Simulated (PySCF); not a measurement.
Members of one series of related molecules.

All values: PBE0/pcSseg-1 (PySCF) at GFN2-xTB geometries, gas phase, one conformer each.

**Question.** Rank by LUMO energy, highest first.
A. `CCC[SiH2][SiH2][SiH2]F`
B. `C[C@@H](Cl)C[SiH2][SiH2][SiH2]F`
C. `[SiH2]([SiH2]F)[SiH2]C[C@@H](C)O`
D. `[SiH2](F)[SiH2][SiH2]C[C@@H](N)C`

**Answer.** C (-0.31 eV), D (-0.71 eV), A (-0.89 eV), B (-1.02 eV).

**Question.** Rank by HOMO–LUMO gap, lowest first.
A. `F[SiH2][SiH2][SiH2]C[C@H](C)S`
B. `[SiH2](F)[SiH2][SiH2]C[C@H](O)C`
C. `C[C@@H](C#N)C[SiH2][SiH2][SiH2]F`
D. `C[C@@H](Cl)C[SiH2][SiH2][SiH2]F`
E. `C#C[C@H](C)C[SiH2][SiH2][SiH2]F`
F. `C[C@H](N)C[SiH2][SiH2][SiH2]F`

**Answer.** A (5.80 eV), F (6.48 eV), E (6.80 eV), D (7.24 eV), C (7.37 eV), B (7.72 eV).

**Question.** Rank by HOMO energy, highest first.
A. `C#C[C@H](C)C[SiH2][SiH2][SiH2]F`
B. `F[SiH2][SiH2][SiH2]CCC`
C. `C[C@H](N)C[SiH2][SiH2][SiH2]F`
D. `[SiH2]([SiH2][SiH2]C[C@H](C#N)C)F`
E. `CC(C[SiH2][SiH2][SiH2]F)C`
F. `C[C@H](S)C[SiH2][SiH2][SiH2]F`

**Answer.** F (-6.90 eV), C (-7.19 eV), A (-7.77 eV), E (-8.16 eV), B (-8.29 eV), D (-8.41 eV).

All values together:

| SMILES | change | formula | μ (D) | HOMO (eV) | LUMO (eV) | lowest IAO charge (e) | highest IAO charge (e) | lowest Hirshfeld charge (e) | highest Hirshfeld charge (e) |
| --- | --- | --- | --- | --- | --- | --- | --- | --- | --- |
| CCC[SiH2][SiH2][SiH2]F | parent | C3H13FSi3 | 0.94 | -8.29 | -0.89 | -0.550 (F) | +0.824 (Si) | -0.207 (F) | +0.342 (Si) |
| C#C[C@H](C)C[SiH2][SiH2][SiH2]F | H on C replaced by ethynyl | C5H13FSi3 | 0.74 | -7.77 | -0.97 | -0.555 (F) | +0.822 (Si) | -0.216 (F) | +0.340 (Si) |
| C[C@H](S)C[SiH2][SiH2][SiH2]F | H on C replaced by SH | C3H13FSSi3 | 0.88 | -6.90 | -1.10 | -0.556 (F) | +0.817 (Si) | -0.207 (F) | +0.341 (Si) |
| C[C@H](F)C[SiH2][SiH2][SiH2]F | H on C replaced by F | C3H12F2Si3 | 1.57 | -8.29 | -0.98 | -0.556 (F) | +0.826 (Si) | -0.214 (F) | +0.336 (Si) |
| C[C@H](N)C[SiH2][SiH2][SiH2]F | H on C replaced by NH2 | C3H14FNSi3 | 2.87 | -7.19 | -0.71 | -0.559 (F) | +0.808 (Si) | -0.217 (F) | +0.326 (Si) |
| C[C@@H](C#N)C[SiH2][SiH2][SiH2]F | H on C replaced by CN | C4H12FNSi3 | 4.45 | -8.41 | -1.04 | -0.552 (F) | +0.831 (Si) | -0.229 (N) | +0.343 (Si) |
| C[C@@H](O)C[SiH2][SiH2][SiH2]F | H on C replaced by OH | C3H13FOSi3 | 4.69 | -8.02 | -0.31 | -0.558 (F) | +0.821 (Si) | -0.229 (F) | +0.305 (Si) |
| C[C@@H](Cl)C[SiH2][SiH2][SiH2]F | H on C replaced by Cl | C3H12ClFSi3 | 1.48 | -8.26 | -1.02 | -0.555 (F) | +0.821 (Si) | -0.213 (F) | +0.329 (Si) |
| CC(C)C[SiH2][SiH2][SiH2]F | H on C replaced by CH3 | C4H15FSi3 | 0.98 | -8.16 | -1.05 | -0.555 (F) | +0.823 (Si) | -0.213 (F) | +0.342 (Si) |

Conformers: `[CH3:1][CH2:2][CH2:3][SiH2:4][SiH2:5][SiH2:6][F:7]` with C1–C2–C3–Si4 -60°, C2–C3–Si4–Si5 -47°, C3–Si4–Si5–Si6 -38°, Si4–Si5–Si6–F7 65°; `[CH:1]#[C:2][C@H:3]([CH3:4])[CH2:5][SiH2:6][SiH2:7][SiH2:8][F:9]` with C2–C3–C5–Si6 -63°, C3–C5–Si6–Si7 -174°, C5–Si6–Si7–Si8 56°, Si6–Si7–Si8–F9 -43°; `[CH3:1][C@H:2]([SH:3])[CH2:4][SiH2:5][SiH2:6][SiH2:7][F:8]` with C1–C2–S3–H -65°, C1–C2–C4–Si5 175°, C2–C4–Si5–Si6 47°, C4–Si5–Si6–Si7 42°, Si5–Si6–Si7–F8 -32°; `[CH3:1][C@H:2]([F:3])[CH2:4][SiH2:5][SiH2:6][SiH2:7][F:8]` with C1–C2–C4–Si5 167°, C2–C4–Si5–Si6 -67°, C4–Si5–Si6–Si7 -21°, Si5–Si6–Si7–F8 -27°; `[CH3:1][C@H:2]([NH2:3])[CH2:4][SiH2:5][SiH2:6][SiH2:7][F:8]` with C1–C2–N3–H 60° and -58°, C1–C2–C4–Si5 -178°, C2–C4–Si5–Si6 -35°, C4–Si5–Si6–Si7 -63°, Si5–Si6–Si7–F8 15°; `[CH3:1][C@@H:2]([C:3]#[N:4])[CH2:5][SiH2:6][SiH2:7][SiH2:8][F:9]` with C1–C2–C5–Si6 173°, C2–C5–Si6–Si7 173°, C5–Si6–Si7–Si8 -170°, Si6–Si7–Si8–F9 -30°; `[CH3:1][C@@H:2]([OH:3])[CH2:4][SiH2:5][SiH2:6][SiH2:7][F:8]` with C1–C2–O3–H -52°, C1–C2–C4–Si5 -166°, C2–C4–Si5–Si6 62°, C4–Si5–Si6–Si7 11°, Si5–Si6–Si7–F8 135°; `[CH3:1][C@@H:2]([Cl:3])[CH2:4][SiH2:5][SiH2:6][SiH2:7][F:8]` with C1–C2–C4–Si5 -167°, C2–C4–Si5–Si6 80°, C4–Si5–Si6–Si7 18°, Si5–Si6–Si7–F8 28°; `[CH3:1][CH:2]([CH3:3])[CH2:4][SiH2:5][SiH2:6][SiH2:7][F:8]` with C1–C2–C4–Si5 70°, C2–C4–Si5–Si6 179°, C4–Si5–Si6–Si7 53°, Si5–Si6–Si7–F8 -22°.

**Question.** Give the shifts from the parent, `CCC[SiH2][SiH2][SiH2]F`.

**Answer.** 
```csv
SMILES,change in μ (D),change in HOMO (eV),change in LUMO (eV)
C#C[C@H](C)C[SiH2][SiH2][SiH2]F,-0.20,+0.52,-0.08
C[C@H](S)C[SiH2][SiH2][SiH2]F,-0.06,+1.39,-0.21
C[C@H](F)C[SiH2][SiH2][SiH2]F,+0.63,0.00,-0.09
C[C@H](N)C[SiH2][SiH2][SiH2]F,+1.93,+1.10,+0.18
C[C@@H](C#N)C[SiH2][SiH2][SiH2]F,+3.51,-0.12,-0.15
C[C@@H](O)C[SiH2][SiH2][SiH2]F,+3.75,+0.27,+0.58
C[C@@H](Cl)C[SiH2][SiH2][SiH2]F,+0.54,+0.03,-0.13
CC(C)C[SiH2][SiH2][SiH2]F,+0.04,+0.13,-0.16
```

Timing: 9 timed runs behind this (PBE0/pcSseg-1 NMR shielding; inputs of 20 to 23 atoms) needed 69 s to 4.4 min of wall time each (median 97 s), on one thread of various Arm Neoverse and Intel Xeon processors. The hosts were shared with other jobs, which can slow a run.
